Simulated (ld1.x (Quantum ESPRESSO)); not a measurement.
Pseudopotential generation for iodine (I): ultrasoft, LDA (PZ), scalar-relativistic.

| Property | Result |
| --- | --- |
| Element | iodine (I) |
| Generator | ld1.x (Quantum ESPRESSO) 7.5 |
| Type | ultrasoft |
| Functional | LDA (PZ) |
| Relativity | scalar-relativistic |
| Frozen core | [Kr] 4d10 |
| Valence charge | 7 |
| Reference configuration | 5s2 5p4 (charge +1) |
| Partial waves | 5s (bound): rcut 1.25, rcutus 1.60 bohr; 5s channel at -0.75 Ry: rcut 1.25, rcutus 1.60 bohr; 5p (bound): rcut 1.50, rcutus 1.85 bohr; 5p channel at 0.3 Ry: rcut 1.50, rcutus 1.85 bohr |
| Local potential | all-electron potential smoothed inside 1.25 bohr (lloc = -1) |
| Core correction | Bessel-smoothed model core inside 1.45 bohr |
| Augmentation charge | PSQ, radius 1.30 bohr |

All-electron outer shells of the reference configuration (LDA (PZ), scalar-relativistic, ld1.x):

```tsv
shell	level (eV)	outermost node (bohr)	outermost maximum (bohr)
4d	-59.88	0.35	0.78
5s	-26.52	0.88	1.68
5p	-15.54	0.96	1.97
```

(1) Is a potential produced?

Answers

(1) No. ld1.x (Quantum ESPRESSO) 7.5 stopped with "chargeps: negative rho": the spherical valence density built from the smooth waves and the augmentation charge turned negative at some radius.

The calculation behind this lasted 0.15 s of wall time on one thread (processor not recorded).
